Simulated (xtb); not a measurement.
xtb input:

```bash
xtb mol.xyz --gfn 1 --sp --chrg 0 --uhf 0
```
mol.xyz:
```
8

C     -0.75978784     0.05014517     0.07071473
C      0.75978784    -0.05014517    -0.07071473
Cl     1.34153413    -1.61205362     0.56736060
Cl     1.55484951     1.28751350     0.80316919
Cl    -1.55484951    -1.28751350    -0.80316919
Cl    -1.34153413     1.61205362    -0.56736060
H     -1.05489891    -0.01286713     1.11249249
H      1.05489891     0.01286713    -1.11249249
```

### Question
Predict the final energy.

### Answer
-22.29923 Eh (GFN1-xTB).
